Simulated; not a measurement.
The multiplicity was assumed; other spin states weren't computed. The geometry has Oh symmetry (within 0.05 Å) and had no frequency check at the DFT level, so a distortion to lower symmetry isn't ruled out.

Species: (ClSiO1.5)8 cube (charge 0, multiplicity 1).

Computed with PBE-D3(BJ)/def2-SVP. No frequencies were computed at this level.

Input:
```yaml
crystal:
  periodic: [false, false, false]
  atoms:
    - { symbol: Si, position_ang: [2.196989, -0.000009, 1.553495] }
    - { symbol: Si, position_ang: [0.000017, 2.196986, 1.553499] }
    - { symbol: Si, position_ang: [-2.196978, 0.000014, 1.553511] }
    - { symbol: Si, position_ang: [-0.000006, -2.19698, 1.553507] }
    - { symbol: Si, position_ang: [2.196978, -0.000014, -1.553511] }
    - { symbol: Si, position_ang: [0.000006, 2.196981, -1.553507] }
    - { symbol: Si, position_ang: [-2.196988, 0.000009, -1.553495] }
    - { symbol: Si, position_ang: [-0.000017, -2.196986, -1.553499] }
    - { symbol: O, position_ang: [1.31924, 1.319223, 1.865664] }
    - { symbol: O, position_ang: [1.319226, -1.31923, 1.865668] }
    - { symbol: O, position_ang: [2.638449, -0.000014, -0.000009] }
    - { symbol: O, position_ang: [-1.319213, 1.319237, 1.865673] }
    - { symbol: O, position_ang: [0.000014, 2.638449, -0.000005] }
    - { symbol: O, position_ang: [-1.319227, -1.319217, 1.865677] }
    - { symbol: O, position_ang: [-2.638449, 0.000014, 0.000009] }
    - { symbol: O, position_ang: [-0.000014, -2.638449, 0.000004] }
    - { symbol: O, position_ang: [1.319227, 1.319217, -1.865677] }
    - { symbol: O, position_ang: [1.319213, -1.319237, -1.865673] }
    - { symbol: O, position_ang: [-1.319226, 1.31923, -1.865668] }
    - { symbol: O, position_ang: [-1.31924, -1.319223, -1.865664] }
    - { symbol: Cl, position_ang: [3.786222, -0.000015, 2.677242] }
    - { symbol: Cl, position_ang: [0.000029, 3.786216, 2.677247] }
    - { symbol: Cl, position_ang: [-3.786203, 0.000025, 2.677268] }
    - { symbol: Cl, position_ang: [-0.00001, -3.786207, 2.67726] }
    - { symbol: Cl, position_ang: [3.786202, -0.000025, -2.677267] }
    - { symbol: Cl, position_ang: [0.00001, 3.786208, -2.677261] }
    - { symbol: Cl, position_ang: [-3.786221, 0.000015, -2.677241] }
    - { symbol: Cl, position_ang: [-0.000029, -3.786217, -2.677248] }
basis:
  gaussian: { orbitals: def2-svp }
hamiltonian:
  xc: pbe
  dispersion: d3bj
relax:
  max_steps: 150
  f_tol: 0.02
scf:
  lower_state_search: "off"
```

Output:

```
Functional definition: PBE
these checks for a lower state are left out or cut short: stability, starts, cluster_reference, orbital_swaps, neighbouring_geometries, increment
4844 factors; their error is unknown
mean field evaluation 1: about -187586.4007 eV, gradient 1.8e2 eV
mean field evaluation 2: about -187448.5773 eV, gradient 3.2e2 eV
mean field evaluation 4: about -187639.5154 eV, gradient 1.5e1 eV
mean field evaluation 8: about -187640.1134 eV, gradient 4.1e-1 eV
mean field evaluation 16: about -187639.7542 eV, gradient 7.8e-5 eV
mean field -187639.75420265 eV, -6895.6337801538 hartree, gradient 4.3e-6 eV, S^2 0.000000; 0 other end points of the search recorded, 0 dependent functions left out
reference -187639.75426124 eV, -6895.6337823070 hartree; 172, 172 occupied and 284, 284 virtual orbitals, 4844 factors
relax step   1: F+E_penalty+E_count = -187641.80117099 eV  Δ(F+E_penalty+E_count) = +0.000e0 eV  max|allowed force component| = 1.926e0 eV/Å  Δτ_max = 0.0000 Å  (19 SCF iters, accepted)
these checks for a lower state are left out or cut short: stability, starts, cluster_reference, orbital_swaps, neighbouring_geometries, increment
4844 factors; their error is unknown
mean field evaluation 32: about -187641.0460 eV, gradient 1.2e-6 eV
mean field -187641.04603703 eV, -6895.6812541919 hartree, gradient 1.2e-6 eV, S^2 0.000000; 0 other end points of the search recorded, 0 dependent functions left out
reference -187641.04609749 eV, -6895.6812564137 hartree; 172, 172 occupied and 284, 284 virtual orbitals, 4844 factors
relax step   2: F+E_penalty+E_count = -187643.01723202 eV  Δ(F+E_penalty+E_count) = -1.216e0 eV  max|allowed force component| = 5.689e-1 eV/Å  Δτ_max = 0.1216 Å  (21 SCF iters, accepted)
these checks for a lower state are left out or cut short: stability, starts, cluster_reference, orbital_swaps, neighbouring_geometries, increment
4844 factors; their error is unknown
mean field -187641.21279067 eV, -6895.6873822750 hartree, gradient 9.3e-7 eV, S^2 0.000000; 0 other end points of the search recorded, 0 dependent functions left out
reference -187641.21285150 eV, -6895.6873845104 hartree; 172, 172 occupied and 284, 284 virtual orbitals, 4844 factors
relax step   3: F+E_penalty+E_count = -187643.15419241 eV  Δ(F+E_penalty+E_count) = -1.370e-1 eV  max|allowed force component| = 1.417e-1 eV/Å  Δτ_max = 0.0235 Å  (23 SCF iters, accepted)
these checks for a lower state are left out or cut short: stability, starts, cluster_reference, orbital_swaps, neighbouring_geometries, increment
4844 factors; their error is unknown
mean field -187641.22913864 eV, -6895.6879830517 hartree, gradient 9.9e-7 eV, S^2 0.000000; 0 other end points of the search recorded, 0 dependent functions left out
reference -187641.22919948 eV, -6895.6879852878 hartree; 172, 172 occupied and 284, 284 virtual orbitals, 4844 factors
relax step   4: F+E_penalty+E_count = -187643.16377647 eV  Δ(F+E_penalty+E_count) = -9.584e-3 eV  max|allowed force component| = 5.929e-2 eV/Å  Δτ_max = 0.0083 Å  (24 SCF iters, accepted)
these checks for a lower state are left out or cut short: stability, starts, cluster_reference, orbital_swaps, neighbouring_geometries, increment
4844 factors; their error is unknown
mean field -187641.23006586 eV, -6895.6880171266 hartree, gradient 2.9e-6 eV, S^2 0.000000; 0 other end points of the search recorded, 0 dependent functions left out
reference -187641.23012665 eV, -6895.6880193605 hartree; 172, 172 occupied and 284, 284 virtual orbitals, 4844 factors
relax step   5: F+E_penalty+E_count = -187643.16543654 eV  Δ(F+E_penalty+E_count) = -1.660e-3 eV  max|allowed force component| = 2.471e-3 eV/Å  Δτ_max = 0.0037 Å  (23 SCF iters, accepted)
Total energy: -187643.16549733 eV, -6895.7591429211 hartree
Atom 0 at     2.243800    -0.000009     1.586595 Å, force    -0.000339     0.000000    -0.000240 eV/Å
Atom 1 at     0.000017     2.243797     1.586599 Å, force    -0.000000    -0.000339    -0.000240 eV/Å
Atom 2 at    -2.243789     0.000014     1.586612 Å, force     0.000339    -0.000000    -0.000240 eV/Å
Atom 3 at    -0.000006    -2.243791     1.586608 Å, force    -0.000000     0.000339    -0.000240 eV/Å
Atom 4 at     2.243789    -0.000014    -1.586612 Å, force    -0.000339     0.000000     0.000240 eV/Å
Atom 5 at     0.000006     2.243792    -1.586608 Å, force    -0.000000    -0.000339     0.000240 eV/Å
Atom 6 at    -2.243799     0.000009    -1.586595 Å, force     0.000339    -0.000000     0.000240 eV/Å
Atom 7 at    -0.000017    -2.243797    -1.586599 Å, force     0.000000     0.000339     0.000240 eV/Å
Atom 8 at     1.349780     1.349763     1.908854 Å, force    -0.000559    -0.000559    -0.000790 eV/Å
Atom 9 at     1.349766    -1.349770     1.908858 Å, force    -0.000559     0.000559    -0.000790 eV/Å
Atom 10 at     2.699529    -0.000014    -0.000009 Å, force    -0.001117     0.000000     0.000000 eV/Å
Atom 11 at    -1.349753     1.349777     1.908863 Å, force     0.000559    -0.000559    -0.000790 eV/Å
Atom 12 at     0.000014     2.699529    -0.000005 Å, force    -0.000000    -0.001117     0.000000 eV/Å
Atom 13 at    -1.349767    -1.349757     1.908867 Å, force     0.000559     0.000559    -0.000790 eV/Å
Atom 14 at    -2.699529     0.000014     0.000009 Å, force     0.001117    -0.000000    -0.000000 eV/Å
Atom 15 at    -0.000014    -2.699529     0.000004 Å, force     0.000000     0.001117     0.000000 eV/Å
Atom 16 at     1.349767     1.349757    -1.908867 Å, force    -0.000559    -0.000559     0.000790 eV/Å
Atom 17 at     1.349753    -1.349777    -1.908863 Å, force    -0.000559     0.000559     0.000790 eV/Å
Atom 18 at    -1.349766     1.349770    -1.908858 Å, force     0.000559    -0.000559     0.000790 eV/Å
Atom 19 at    -1.349780    -1.349763    -1.908854 Å, force     0.000559     0.000559     0.000790 eV/Å
Atom 20 at     3.903627    -0.000016     2.760258 Å, force     0.002471    -0.000000     0.001747 eV/Å
Atom 21 at     0.000030     3.903621     2.760263 Å, force     0.000000     0.002471     0.001747 eV/Å
Atom 22 at    -3.903607     0.000025     2.760284 Å, force    -0.002471     0.000000     0.001747 eV/Å
Atom 23 at    -0.000010    -3.903611     2.760277 Å, force    -0.000000    -0.002471     0.001747 eV/Å
Atom 24 at     3.903606    -0.000026    -2.760283 Å, force     0.002471    -0.000000    -0.001747 eV/Å
Atom 25 at     0.000010     3.903612    -2.760278 Å, force     0.000000     0.002471    -0.001747 eV/Å
Atom 26 at    -3.903626     0.000016    -2.760257 Å, force    -0.002471     0.000000    -0.001747 eV/Å
Atom 27 at    -0.000030    -3.903622    -2.760264 Å, force    -0.000000    -0.002471    -0.001747 eV/Å
Dipole moment:    -0.000000    -0.000000     0.000000 e Å
Checks for a lower state left out: stability, starts, cluster_reference, orbital_swaps, neighbouring_geometries, increment
```

Cost: roughly 5 core-minutes.
